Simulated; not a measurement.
Correlation energies from several functionals, in hartree. Species: H 1s1; Ar [Ar]; In3+ [Kr] 4d10. All-electron calculation, non-relativistic Kohn-Sham, PBE, spin-polarised, spherical densities, point nucleus. Program: a radial shooting solver on a logarithmic mesh with Libxc functionals. Every spin shell is full or empty, so the densities are truly spherical. Functionals are evaluated on that one density, not self-consistently.

functional           H        Ar     In3+
PW92         -0.021956   -1.4238  -4.5284
PZ           -0.022096   -1.4218  -4.5263
PBEsol      -0.0076592  -0.81722  -2.8480
LYP                  0  -0.75141  -2.3859
P86         -0.0023858  -0.80001  -2.8488
PW91        -0.0063223  -0.76876  -2.7256
AM05         -0.019181   -1.2937  -4.2215
TPSS                 0  -0.70890  -2.5231
revTPSS              0  -0.72611  -2.5503
Tao-Mo               0  -0.65019  -2.4362

Timing: 3 timed runs behind this took 0.06 to 0.19 s of wall time each, on one thread (processor not recorded).
